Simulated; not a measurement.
Correlation energies from several functionals, in hartree. Species: Rf3+ [Rn] 5f14 7s1; Cd [Kr] 4d10 5s2; Al3+ [Ne]; Pb3+ [Xe] 4f14 5d10 6s1; Ac+ [Rn] 7s2. Calculated with a radial shooting solver on a logarithmic mesh with Libxc functionals: non-relativistic Kohn-Sham, LDA (Slater exchange, Perdew-Wang correlation), spin-polarised, spherical densities, point nucleus. Every spin shell is full or empty, so the densities are truly spherical. Functionals are evaluated on that one density, not self-consistently.

[
 {"functional": "PW92", "Rf3+": "-11.073", "Cd": "-4.5507", "Al3+": "-0.84839", "Pb3+": "-8.4089", "Ac+": "-9.2526"},
 {"functional": "VWN5", "Rf3+": "-11.116", "Cd": "-4.5705", "Al3+": "-0.85277", "Pb3+": "-8.4433", "Ac+": "-9.2888"},
 {"functional": "PZ", "Rf3+": "-11.087", "Cd": "-4.5489", "Al3+": "-0.84552", "Pb3+": "-8.4157", "Ac+": "-9.2642"},
 {"functional": "Wigner", "Rf3+": "-5.4875", "Cd": "-2.5603", "Al3+": "-0.53207", "Pb3+": "-4.2863", "Ac+": "-4.7475"},
 {"functional": "Chachiyo", "Rf3+": "-10.964", "Cd": "-4.4895", "Al3+": "-0.83330", "Pb3+": "-8.3192", "Ac+": "-9.1554"},
 {"functional": "PBEsol", "Rf3+": "-7.4149", "Cd": "-2.8702", "Al3+": "-0.45060", "Pb3+": "-5.5336", "Ac+": "-6.1117"},
 {"functional": "LYP", "Rf3+": "-5.6733", "Cd": "-2.4253", "Al3+": "-0.42105", "Pb3+": "-4.3575", "Ac+": "-4.7862"},
 {"functional": "P86", "Rf3+": "-7.4547", "Cd": "-2.8738", "Al3+": "-0.43084", "Pb3+": "-5.5525", "Ac+": "-6.1489"},
 {"functional": "AM05", "Rf3+": "-10.497", "Cd": "-4.2347", "Al3+": "-0.76545", "Pb3+": "-7.9320", "Ac+": "-8.7299"},
 {"functional": "revTPSS", "Rf3+": "-6.7038", "Cd": "-2.5685", "Al3+": "-0.39476", "Pb3+": "-4.9830", "Ac+": "-5.5072"},
 {"functional": "B95", "Rf3+": "-8.3687", "Cd": "-3.0771", "Al3+": "-0.45280", "Pb3+": "-6.1607", "Ac+": "-6.8207"}
]

Time and hardware: 5 timed runs behind this took 0.07 to 0.26 s of wall time each (median 0.21 s), on one thread (processor not recorded).
